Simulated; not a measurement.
Computed with an electronic-structure code on PBE0-D4/def2-TZVP structures; ΔE is electronic, products minus reactants. CCSD(T)/CBS is the MP2 limit (def2-TZVPP, def2-QZVPP) plus CCSD(T) − MP2 in def2-TZVPP, frozen cores. This one scheme is used for every species. Functionals use def2-TZVPP. def2 core potentials past Kr. For Sn outer-core shells are correlated without core-valence functions, which leaves a few kJ/mol of doubt a bond. Each species was taken in one conformer, which may not be the lowest.

Reaction (cleavage of the B–Sn bond): `C[B](F)[SnH3]` + NH₃ → `CB(N)F` + `[SnH4]`

`C[B](F)[SnH3]`:

Cartesian coordinates in Å:
```
C 1.524 0.325 -0.662
B 0.596 0.074 0.561
F 1.109 0.086 1.783
Sn -1.643 -0.327 0.380
H 1.485 -0.536 -1.339
H 1.150 1.171 -1.250
H 2.564 0.514 -0.386
H -2.410 -0.543 1.891
H -2.433 0.963 -0.421
H -1.940 -1.728 -0.556
```

NH₃:

Z-matrix (Å, degrees):
```
N
H 1 1.013
H 1 1.013 2 107.1
H 1 1.013 2 107.1 3 -114.5
```

`CB(N)F`:

```xyz
9

C    -1.038   -0.048   -0.584
B     0.096   -0.243    0.479
N     1.379    0.298    0.375
F    -0.167   -0.982    1.575
H    -1.369   -1.019   -0.965
H    -0.742    0.567   -1.435
H    -1.915    0.413   -0.119
H     2.085    0.152    1.076
H     1.672    0.861   -0.402
```

`[SnH4]`:

Z-matrix (Å, degrees):
```
Sn
H 1 1.704
H 1 1.704 2 109.5
H 1 1.704 2 109.5 3 -120.0
H 1 1.704 2 109.5 3 120.0
```

CCSD(T)/CBS gives -134.9 kJ/mol.

Problem. Another level gave -142.0 kJ/mol. Which?
A. HF/def2-TZVPP
B. PBE-D4/def2-TZVPP
C. B2PLYP/def2-TZVPP
D. CCSD(T)/def2-TZVPP

Solution. D. CCSD(T)/def2-TZVPP -142.0, HF/def2-TZVPP -160.7, B2PLYP -146.1, PBE-D4 -134.1 kJ/mol.

Largest T1 diagnostic among the species: 0.014.

In def2-TZVPP, CCSD(T) changes the Hartree–Fock value by +18.7 kJ/mol (the triples alone add +2.5 kJ/mol) and MP2 changes it by +18.8 kJ/mol. From PBE to PBE0 (25 % exact exchange), in def2-TZVPP and without D4, ΔE moves by −6.5 kJ/mol.

CCSD(T)/CBS has its own doubt, a few kJ/mol and more with outer-core shells, so smaller differences from it don't rank the levels.

Wall-clock times of runs on species here (4 to 10 atoms): PBE0-D4/def2-TZVPP single point (4 runs), 0.46 to 2.8 s each on 2 to 4 threads; CCSD(T)/def2-TZVPP single point (4 runs), 1.6 s to 2 min each on 2 to 4 threads, plus one NVIDIA H100 GPU for one of the runs; PBE0-D4/def2-TZVP relaxation (4 runs), 2.4 to 23 s each on 2 to 4 threads; PBE0-D4/def2-TZVP vibrational analysis (3 runs), 7.5 to 92 s each on 2 threads. They ran on AMD EPYC 7R13 or Arm Neoverse V2. The hosts and some GPUs were shared, and the program was a development build.
